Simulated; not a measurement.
`C[SiH]1[SiH2]B1[SiH3]` + `[OH][GaH][F]` → `C[SiH]1B[SiH2]1` + `[F][GaH][O][SiH3]`  (redistribution)

Calculated with an electronic-structure code (gas phase, PBE0-D4/def2-TZVP geometries, no zero-point term in ΔE). CCSD(T)/CBS adds triple-zeta CCSD(T) − MP2 to the extrapolated MP2 energy (def2 sets, frozen cores). DFT in def2-TZVPP. B3LYP here is the variant with VWN-RPA as its local correlation; programs differ in this. For Ga outer-core shells are correlated without core-valence functions, which leaves a few kJ/mol of doubt a bond. Scalar relativity is left out up to krypton. One conformer a species, not always the lowest.

`C[SiH]1[SiH2]B1[SiH3]`:

```xyz
14

C    -0.988    1.412   -1.946
Si   -0.290   -0.066   -1.045
Si   -0.344    0.942    1.479
B     0.790   -0.147    0.481
Si    1.518   -1.844    1.200
H    -0.563    1.429   -2.955
H    -0.735    2.350   -1.451
H    -2.072    1.340   -2.050
H    -0.717   -1.305   -1.757
H    -1.062    2.146    0.979
H    -0.764    0.683    2.883
H     1.139   -2.089    2.622
H     3.009   -1.820    1.149
H     1.079   -3.032    0.410
```

`[OH][GaH][F]`:

```xyz
5

O    -0.336    0.319    1.221
Ga    0.231   -0.069   -0.412
F     1.898    0.402   -0.628
H    -1.250    0.079    1.392
H    -0.543   -0.731   -1.574
```

`C[SiH]1B[SiH2]1`:

Cartesian coordinates in Å:
```
C -1.467 -0.104 0.955
Si -0.672 -0.148 -0.734
B 1.013 -0.812 -1.237
Si 1.869 0.272 0.024
H -1.785 0.906 1.222
H -2.363 -0.733 0.926
H -0.804 -0.489 1.729
H -1.633 0.408 -1.731
H 1.375 -0.890 -2.370
H 1.395 0.471 1.418
H 3.071 1.121 -0.202
```

`[F][GaH][O][SiH3]`:

Z-matrix (Å, degrees):
```
Si
O 1 1.639
H 1 1.485 2 108.0
H 1 1.487 2 111.0 3 -119.5
H 1 1.487 2 111.0 3 119.5
Ga 2 1.763 1 138.2 3 179.9
F 6 1.751 2 113.0 1 0.1
H 6 1.537 2 125.1 1 -179.9
```

```csv
level,ΔE (kJ/mol),difference from CCSD(T)/CBS
PBE-D4,-62.1,20.2
r2SCAN-D4,-78.8,3.5
PBE0-D4,-69.4,12.9
B3LYP-D4,-85.7,-3.4
ωB97X-V,-84.8,-2.5
ωB97M-V,-85.9,-3.6
B2PLYP,-89.5,-7.2
PBE,-65.4,16.9
r2SCAN,-79.9,2.4
PBE0,-72.5,9.8
B3LYP,-91.1,-8.8
HF/def2-TZVPP,-116.6,-34.3
MP2/def2-TZVPP,-80.9,1.4
SCS-MP2/def2-TZVPP,-88.9,-6.6
CCSD/def2-TZVPP,-88.4,-6.1
CCSD(T)/def2-TZVPP,-83.0,-0.7
HF/def2-QZVPP,-118.3,-36.0
MP2/def2-QZVPP,-81.1,1.2
SCS-MP2/def2-QZVPP,-89.0,-6.7
HF/CBS(def2),-118.6,-36.3
MP2/CBS(def2),-80.2,2.1
CCSD/CBS(def2),-87.7,-5.4
CCSD(T)/CBS,-82.3,0
```

Largest T1 diagnostic among the species: 0.015.

In def2-TZVPP, CCSD(T) changes the Hartree–Fock value by +33.6 kJ/mol (the triples alone add +5.4 kJ/mol) and MP2 changes it by +35.6 kJ/mol. The D4 term adds +5.4 kJ/mol with B3LYP and +3.1 kJ/mol with PBE0; it sums over pairs of atoms, weighted by their polarisabilities, and B3LYP, whose exchange is more repulsive, gets the larger term. From PBE to PBE0 (25 % exact exchange), in def2-TZVPP and without D4, ΔE moves by −7.1 kJ/mol.

CCSD(T)/CBS has its own doubt, a few kJ/mol and more with outer-core shells, so smaller differences from it don't rank the levels.

Wall times of runs on species here (5 to 14 atoms): PBE-D4/def2-TZVPP single point (4 runs), 2 to 4.4 s each on 2 to 4 threads; r2SCAN-D4/def2-TZVPP single point (4 runs), 3.1 to 8 s each on 2 to 4 threads; B97M-V/def2-TZVPP single point (3 runs), 5.5 to 17 s each on 2 threads; wB97M-V/def2-TZVPP single point (4 runs), 8 to 22 s each on 2 to 4 threads; PBE0-D4/def2-TZVP relaxation (4 runs), 19 to 47 s each on 2 to 4 threads, plus one NVIDIA H100 GPU for one of the runs; CCSD(T)/def2-TZVPP single point (4 runs), 3.7 s to 12 min each on 2 to 4 threads, plus one NVIDIA H100 GPU for one of the runs. They ran on various AMD EPYC and Arm Neoverse processors (where recorded). Some hosts and some GPUs were shared with other jobs. The program was a development build.
